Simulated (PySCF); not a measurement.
# Löwdin shares of the frontier orbitals

Compound: C5H8OSi.
Structure used (GFN2-xTB), in Å, numbered top down from 1:
```xyz
15
C5H8OSi angstrom
C      0.465    1.865    0.297
C      0.548    0.545    0.141
Si     2.044   -0.613    0.197
O      1.103   -1.947   -0.093
C     -0.213   -1.624   -0.232
C     -0.584   -0.345   -0.124
C     -1.989    0.145   -0.254
H     -0.472    2.398    0.239
H      1.340    2.463    0.489
H      2.986   -0.472   -0.908
H      2.658   -0.764    1.511
H     -0.857   -2.467   -0.425
H     -2.066    0.861   -1.071
H     -2.664   -0.684   -0.450
H     -2.301    0.645    0.662
```

Method used: PySCF 2.14.0, density-fitted response routines, TDDFT wB97X-D/def2-SVPD, vertical, gas phase, core orbitals frozen in the response.

Frontier orbitals with the atoms that hold most of them (Löwdin shares over 4%, at most four atoms; ? is withheld):

```csv
orbital,ε (eV),atoms
LUMO+2,2.21,"Si3 36%, C1 8%, C5 8%, C7 8%"
LUMO+1,1.79,"Si3 37%, H10 12%, H11 12%, O4 10%"
LUMO,?,"C1 26%, C2 20%, C5 20%, C6 8%"
HOMO,-7.85,?
HOMO-1,-10.37,?
HOMO-2,-10.54,"C2 32%, C1 23%, C6 13%, O4 9%"
HOMO-3,-11.66,"Si3 30%, H11 19%, H10 19%, O4 17%"
```

Q: Which atoms hold the HOMO, and with what shares?

A: C6 (bonded to 3 C) 22%; C5 (bonded to C, O and H) 20%; C1 (bonded to C and 2 H) 17%; O4 (bonded to C and Si) 16%. By element: carbon 59% or more, oxygen 16%.

Q: Give the leading atoms of the HOMO-1.

A: C2 (bonded to 2 C and Si) 29%; Si3 (bonded to C, O and 2 H) 17%; C1 (bonded to C and 2 H) 11%; O4 (bonded to C and Si) 10%. By element: carbon 40% or more, silicon 17%, oxygen 10%.

Q: What is the LUMO energy, and the HOMO–LUMO gap?

A: ε(LUMO) = 0.86 eV; the gap is 8.71 eV (0.3200 hartree).

Q: The HOMO–LUMO gap is 8.71 eV. Where does the response calculation put the lowest singlet, and from which orbitals?

A: S1 is at 4.86 eV (f = 0.280), 3.84 eV below the gap, made of HOMO→LUMO (96%). Without the coupling terms of the response equations the lowest excitation would equal the gap.

Q: One configuration dominates each of S1, S2 and S4. Which, and how do the shares of the two leading atoms of either orbital change from the occupied to the empty one?

A: 
- S1 (4.86 eV, f 0.280), HOMO→LUMO (96%): C6 22% → 8%, C5 20% → 20%, C1 17% → 26%, C2 at most 17% → 20%
- S2 (5.45 eV, f 0.0022), HOMO→LUMO+1 (94%): C6 22% → at most 10%, C5 20% → at most 10%, Si3 at most 17% → 37%, H10 at most 17% → 12%
- S4 (6.16 eV, f 0.0029), HOMO-1→LUMO (98%): C2 29% → 20%, Si3 17% → at most 9%, C1 11% → 26%

On AMD EPYC 9R45, one thread, shared host with 96 logical CPUs at a one-minute load of 48, this took 22 s and 0.88 GiB of memory at its peak.
